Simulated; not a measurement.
`FC1=CB1`. Charge 0, multiplicity 1.

```xyz
6

F     1.498   -1.053    0.918
C     0.518   -0.348    0.408
C    -0.034   -0.112   -0.784
B    -0.613    0.570    0.406
H     0.039   -0.357   -1.834
H    -1.408    1.300    0.886
```

(1) What are the harmonic wavenumbers in cm⁻¹ at PBE0-D4/def2-TZVP (finite differences of forces, unscaled)? (Estimate.)

(2) Is this a minimum?

(3) Give the ideal-gas thermochemistry at 298.15 K and 1 bar (rigid rotor, harmonic oscillator; point group Cs, symmetry number 1).

(4) And at 400, 500, 600, 800 and 1000 K?

Results:

(1) The program gave: 421, 450, 739, 811, 870, 936, 959, 1185, 1354, 1724, 2764, 3251.

(2) Yes, all 12 modes are real.

(3) Zero-point energy 92.5 kJ/mol; H(298) − E = 104.8 kJ/mol; entropy 266.8 J/(mol·K), of which translation 159.0, rotation 96.9, vibration 10.9; G(298) − E = 25.2 kJ/mol.

(4) 
```csv
T (K),H − E (kJ/mol),S (J/mol/K),G − E (kJ/mol)
400,111.4,285.8,-2.9
500,119.0,302.7,-32.3
600,127.5,318.3,-63.4
800,146.6,345.5,-129.9
1000,167.4,368.8,-201.4
```

Wall times of runs on this molecule (6 atoms): PBE0-D4/def2-TZVP relaxation, 4.6 s; PBE0-D4/def2-TZVP vibrational analysis, 20 s. They ran on 2 threads of AMD EPYC 9R45. The hosts were shared, and the program was a development build.
